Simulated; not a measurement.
Species: Pa28+. Configuration: [Kr] 4d10 4f14 5s2 5p1.

All-electron calculation, Dirac Kohn-Sham, LB94 model potential, spin-unpolarised, spherical densities, finite nucleus; open shells fill j = l - 1/2 first; Fermi nuclear charge, rms radius 5.6995 fm. Program: a radial shooting solver on a logarithmic mesh with Libxc functionals.

Energy parts (Ry):
part                    energy
kinetic             65816.5366
electron-nucleus  -135326.3426
Hartree             16485.9334
(The LB94 potential has no energy functional, so no total or exchange-correlation energy is given.)

Orbitals (lengths in bohr, moments of r in powers of bohr):
orbital  occ.  eigenvalue (Ry)      <r^2>  small-component weight
1s1/2       2        -8361.915  0.0002695                1.24e-01
2s1/2       2        -1603.671   0.003972                2.93e-02
2p1/2       2        -1550.746   0.002736                2.95e-02
2p3/2       4        -1282.166   0.003900                2.50e-02
3s1/2       2        -445.4067    0.02563                1.00e-02
3p1/2       2        -420.7743    0.02300                1.00e-02
3p3/2       4        -358.9572    0.02908                8.72e-03
3d3/2       4        -318.9551    0.02182                8.62e-03
3d5/2       6        -306.2882    0.02345                8.29e-03
4s1/2       2        -152.7822     0.1184                3.65e-03
4p1/2       2        -141.6190     0.1178                3.57e-03
4p3/2       4        -125.4116     0.1444                3.06e-03
4d3/2       4        -107.2923     0.1427                2.88e-03
4d5/2       6        -104.2526     0.1509                2.76e-03
4f5/2       6        -80.49108     0.1401                2.46e-03
4f7/2       8        -79.67678     0.1439                2.41e-03
5s1/2       2        -71.91040     0.4400                1.43e-03
5p1/2       1        -67.19355     0.4606                1.37e-03
5p3/2       0        -62.14289     0.5375                1.23e-03

The highest occupied level is 5p1/2 at -914.21 eV. The density falls to 0.001 e/bohr^3 at r = 1.38 bohr. Summed over all electrons, <r^2> = 6.330 bohr^2, which gives a Langevin (diamagnetic) susceptibility term of -5.01 x 10^-6 cm^3/mol.

The calculation behind this took 0.15 s of wall time on one thread (processor not recorded).
